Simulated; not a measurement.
**Match the barriers**

Saddle point of CH₇FOSi, singlet (SiH₃OF ([OH][SiH2][F]) + CH₄ → CH₆OSi ([CH3][SiH2][OH]) + HF; bonds formed: Si1–C7, F2–H6; bonds broken: Si1–F2, H6–C7), PBE0-D4/def2-TZVP structure:

Si1  (-0.601, 0.309, -0.571)
F2  (1.371, 0.620, -0.815)
H3  (-0.551, -0.271, -1.929)
H4  (-1.906, -0.122, 0.003)
O5  (-0.732, 1.917, -0.304)
H6  (1.027, -0.190, 0.033)
C7  (0.325, -0.963, 0.827)
H8  (0.052, 2.415, -0.548)
H9  (-0.199, -1.854, 0.481)
H10  (1.343, -1.290, 1.088)
H11  (-0.129, -0.570, 1.734)
(Å)

Computed with an electronic-structure code (basis: def2-TZVPP, with def2-QZVPP for the basis limit); correlated methods freeze the cores. Extrapolation: Hartree–Fock as exp(−7.88 √X), correlation as X^−2.97. Four methods, as single points on the PBE0-D4 structures, gave these electronic barriers from the start structure: 248.9, 270.5, 319.4, 386.0 kJ/mol.

**Question.** The methods were, in alphabetical order, BHLYP-D4, HF, PBE-D4, PBE0-D4. Which gave which? (A judgement: the text doesn't fix the answer.)

**Answer.** The calculation gives: PBE-D4 248.9; PBE0-D4 270.5; BHLYP-D4 319.4; HF 386.0 kJ/mol. For comparison, CCSD(T) at an estimated basis limit (MP2 extrapolated from triple and quadruple zeta, plus CCSD(T) − MP2 in triple zeta) gives 297.3 kJ/mol.

No T1 diagnostic of these runs exceeds 0.012.

Labels in which every atom is bracketed show which atoms are joined, not bond orders.

For scale, one of the runs: CCSD(T)/def2-TZVPP, 233 basis functions, launched by `dft run in.yaml --threads 4 --pin off --events-out ev --progress --plain --max-ram 9574MiB`. The run took 2.5 min on 4 CPU threads of an AMD EPYC (shared host), with 4.2 GiB of host memory at its peak.
